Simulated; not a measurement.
Reactions of `[SiH3]O[SiH](Cl)Cl`.

Gas-phase electronic energies from the program, PBE0-D4/def2-TZVP geometries. CCSD(T)/CBS is the MP2 limit (def2-TZVPP, def2-QZVPP) plus CCSD(T) − MP2 in def2-TZVPP, frozen cores. This one scheme is used for every species. One conformer a species, not always the lowest.

Task: Order these by ΔE at CCSD(T)/CBS, lowest first. (Estimate.)
A. `[SiH3]O[SiH](Cl)Cl` + `F[SiH2]P` → `F[SiH2]P[SiH3]` + `O[SiH](Cl)Cl`
B. `[SiH3]O[SiH](Cl)Cl` + `NC[SiH2]S` → `NC[SiH](Cl)Cl` + `[SiH3]O[SiH2]S`
C. `[SiH3]O[SiH](Cl)Cl` + NH₃ → `N[SiH](Cl)Cl` + `O[SiH3]`
D. `[SiH3]O[SiH](Cl)Cl` + `ClBCl` → `[SiH3]B(Cl)Cl` + `O[SiH](Cl)Cl`
E. `[SiH3]O[SiH](Cl)Cl` + `N[SiH3]` → `[SiH3]N[SiH](Cl)Cl` + `O[SiH3]`

Result: B (+2.5 kJ/mol), E (+50.6 kJ/mol), C (+64.5 kJ/mol), A (+75.7 kJ/mol), D (+120.3 kJ/mol).

Largest T1 diagnostic: 0.013, for `[SiH3]B(Cl)Cl`.

Wall times of runs on species here: PBE0-D4/def2-TZVP vibrational analysis (11 runs), 7.5 s to 3.6 min each. They ran on 2 to 4 threads of various AMD EPYC, Arm Neoverse and Intel Xeon processors (where recorded). Some shared hosts; development build.
